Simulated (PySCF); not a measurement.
An unknown is described by computed data only.

Elements present: C, Ga, H and N. Monoisotopic mass: 215.1164 u.

* Dipole: 4.37 D [PBE0/def2-SVPD]
* 1H NMR: chemical shifts (computed TMS as zero) by class: 2.14 (9 H), 1.19 (9 H), 0.22 (6 H) ppm [GIAO B3LYP/pcSseg-1 (pcSseg-2 on Ga)]
* Rotational structure: rotational constants A, B, C: 0.873, 0.662, 0.612 GHz [PBE0-D3(BJ)/def2-SVP]
* UV, first state: lowest singlet excitation: 5.52 eV (224 nm, f = 0.008) [TDDFT PBE0/def2-SVPD]
* NMR, other nuclei: isotropic shieldings of nuclei other than C and H, by class: 212 (1 N), 1322 (1 Ga) ppm [GIAO B3LYP/pcSseg-1 (pcSseg-2 on Ga)]
* 13C NMR: chemical shifts (computed TMS as zero) by class: 48.2 (3 C), 13.8 (3 C), 4.0 (3 C) ppm [GIAO B3LYP/pcSseg-1 (pcSseg-2 on Ga)]

Electronic properties: PySCF, gas phase, density fitting. Levels stand in brackets. NMR shifts are as computed; neighbouring signals can stand in another order in a measured spectrum. Geometry: PBE0-D3(BJ)/def2-SVP, one conformer, isolated molecule. The calculation is non-relativistic and has no spin–orbit coupling, an omission that weighs most on gallium. NMR classes are plain means over equivalent atoms (diastereotopic ones count apart unless rotation or inversion swaps them), as if these changed places fast.

Q: Which formula fits the mass and the elements?

A: C9H24GaN (calculated 215.1164). No other formula that holds each of these elements comes within 0.0003 u with a fitting electron parity and a possible valence count.

Q: Give a SMILES that accounts for the data.

A: 9 carbons fall into 3 classes; from least to most shielded: carbon bonded to N and 3 H (48.2 ppm, 3 C), carbon bonded to C and 3 H (13.8 ppm, 3 C), carbon bonded to C, Ga and 2 H (4.0 ppm, 3 C, up to 4.7 ppm apart in this geometry). Hydrogen classes from least to most shielded: 9 H on 3 like atoms (carbon bonded to N and 3 H) (2.14 ppm, a mean of values up to 1.1 ppm apart in this geometry), 9 H on 3 like atoms (carbon bonded to C and 3 H) (1.19 ppm, a mean of values up to 0.7 ppm apart in this geometry), 6 H on 3 like atoms (carbon bonded to C, Ga and 2 H) (0.22 ppm, a mean of values up to 0.6 ppm apart in this geometry). The other shieldings belong to: 212 ppm, nitrogen bonded to 3 C and Ga; 1322 ppm, gallium bonded to 3 C and N. The optimised geometry has point group C1 and is an asymmetric top. Structure: `C[CH2][Ga]([CH2]C)([CH2]C)<-[N](C)(C)C` (Ga(NMe3)Et3). The assignments are read from this structure; whether some other isomer fits the data as well wasn't checked. NMR values of atoms bound to Ga lack the spin–orbit term that these neighbours bring.

Wall time of the runs with 35 atoms in the input: B3LYP/pcSseg-1 Ga:pcSseg-2 NMR shielding, 2.1 min; TDDFT PBE0/def2-SVPD, 3.4 min; PBE0-D3(BJ)/def2-SVP geometry optimisation, 7.3 min. They ran on 2 threads of Intel Xeon Platinum 8488C. Each time covers all that its run computed. The hosts were shared with other jobs.
